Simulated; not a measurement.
Candidate structures and what became of them. BH3N, drawn as [BH]N. Multiplicity 2 throughout.

Start A:

```xyz
5

B      0.7969    -0.5206     0.0178
N     -0.4851    -0.0302     0.0083
H      1.7267     0.1932    -0.0139
H     -0.7219     0.9568    -0.0236
H     -1.3166    -0.5992     0.0114
```
Charge 0, spin multiplicity 2.

The numbers are results of frozen-core CCSD(T)/def2-TZVP, unrestricted, not measurements.

```
                                     start  first stationary point  final structure  point group; torsions H3-B1-N2-H4 (°)  ΔE (kcal/mol)
-  ---------------------------------------  ----------------------  ---------------  -------------------------------------  -------------
A  reference geometry (rough xTB geometry)                 minimum       same bonds                                  Cs; 0            0.0
B        torsions set: H3-B1-N2-H4 = 0 deg                 minimum       same bonds                                  Cs; 0            0.0
C       torsions set: H3-B1-N2-H4 = 60 deg                 minimum       same bonds                                  Cs; 0            0.0
D       torsions set: H3-B1-N2-H4 = 90 deg                 minimum       same bonds                                  Cs; 0            0.0
E      torsions set: H3-B1-N2-H4 = 120 deg                 minimum       same bonds                               Cs; -180            0.0
F      torsions set: H3-B1-N2-H4 = -60 deg                 minimum       same bonds                                  Cs; 0            0.0
G      torsions set: H3-B1-N2-H4 = 180 deg                 minimum       same bonds                               Cs; -180            0.0
H    flat 2D drawing taken as the geometry                 minimum       same bonds                                Cs; 180            0.0
```

ΔE is the electronic energy of the final structure above the lowest one found. Bonds are judged by distance (1.2 times the sum of covalent radii, 1.32 for bridging hydrogen, 1.5 where pieces are held stiffly; atoms across a flat four-ring of two O, N, S or halogen bridges, and doubly bridged s-block atoms, are not joined). These are local relaxations, not a global search.
